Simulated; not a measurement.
U89+, configuration [He] 2s1. Method: Dirac Kohn-Sham, relativistic LDA (MacDonald-Vosko exchange, VWN5 correlation), spin-unpolarised, spherical densities, finite nucleus; Fermi nuclear charge, rms radius 5.8571 fm; computed with a radial shooting solver on a logarithmic mesh with Libxc functionals.

Normalised radial functions P(r) = r R(r) (large component), r in bohr:

r	1s1/2	2p3/2
0.001257	3.2698	0.0354
0.001663	3.8821	0.0588
0.0022	4.5532	0.0973
0.002911	5.2557	0.1597
0.003852	5.9404	0.2593
0.005056	6.5161	0.4100
0.00669	6.9146	0.6453
0.008852	6.9936	0.9920
0.01171	6.6387	1.4777
0.0155	5.7943	2.1117
0.0205	4.5258	2.8560
0.02691	3.0939	3.5725
0.03561	1.7288	4.0936
0.04712	0.7486	4.1349
0.06234	0.2313	3.5343
0.08249	0.0457	2.4220
0.1083	0.0054	1.2690
0.1433	0.0003	0.4465
0.1895	0.0000	0.0946

1s1/2: eigenvalue -127983 eV, 0 radial nodes, <r> = 0.0137 bohr, 90 % of the charge inside 0.0253 bohr. 2p3/2 (empty): eigenvalue -28148 eV, 0 radial nodes, <r> = 0.0530 bohr, 90 % of the charge inside 0.0856 bohr.

Time and hardware: the calculation behind this took 0.03 s of wall time on one thread (processor not recorded).
